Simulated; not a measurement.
Reactions of C2H6Te2, SMILES `C[Te][Te]C`.

Calculated with an electronic-structure code (gas phase, PBE0-D4/def2-TZVP geometries, no zero-point term in ΔE). CBS: MP2 limit from def2 TZ/QZ plus the TZ coupled-cluster correction, frozen cores. This one scheme is used for every species, atoms too. For atomizations the MP2-based limit and the directly extrapolated one differ by several kJ/mol either way, and by 10 to 25 for some Ge, Se and Sn compounds, so smaller differences from it don't rank the levels. No spin–orbit coupling; open shells (•) take unrestricted orbitals. Spin–orbit coupling would lower the free atoms: a little for C; strongly for Te. Elements past krypton have def2 core potentials. Bonds to Ge, Te are less sure, by a few kJ/mol each and by 10 to 20 or more in all where they break to atoms, as the def2 sets lack core-valence functions. Scalar relativity is left out up to krypton. Each species was taken in one conformer, which may not be the lowest.

Question: Order these by ΔE at CCSD(T)/CBS, lowest first. (Best estimate.)
A. `C[Te][Te]C` + `CC(=S)[SiH2]O` → `C[Te]C(C)=S` + `C[Te][SiH2]O`
B. `C[Te][Te]C` + `BC(C)=N` → `B[Te]C` + `C[Te]C(C)=N`
C. `C[Te][Te]C` + `C#C[SiH2][AlH][SiH3]` → `C#C[SiH2][Te]C` + `C[Te][AlH][SiH3]`
D. `C[Te][Te]C` → 2 C• + 6 H• + 2 Te•
E. `C[Te][Te]C` + `CC[SiH2][SiH3]` → `C[Te][SiH2][SiH3]` + `CC[Te]C`
F. `C[Te][Te]C` + `C#C[SiH2][GeH3]` → `C#C[SiH2][Te]C` + `C[Te][GeH3]`
G. `C[Te][Te]C` → 2 `C[Te]`•
H. `C[Te][Te]C` + `CBF` → dimethyl telluride + `C[Te]BF`

Answer: C (-86.4 kJ/mol), F (-22.0 kJ/mol), B (+11.5 kJ/mol), A (+30.1 kJ/mol), E (+40.4 kJ/mol), H (+73.5 kJ/mol), G (+244.3 kJ/mol), D (+3314.2 kJ/mol).

Largest T1 diagnostic: 0.016, for `C[Te]C(C)=S`.

Wall times of runs on species here (5 to 14 atoms): PBE0-D4/def2-TZVP relaxation (19 runs), 17 s to 3.1 min each; PBE0-D4/def2-TZVP vibrational analysis (14 runs), 48 s to 3.7 min each. They ran on 2 to 4 threads of various AMD EPYC, Arm Neoverse and Intel Xeon processors (where recorded). Some hosts were shared, and the program was a development build.
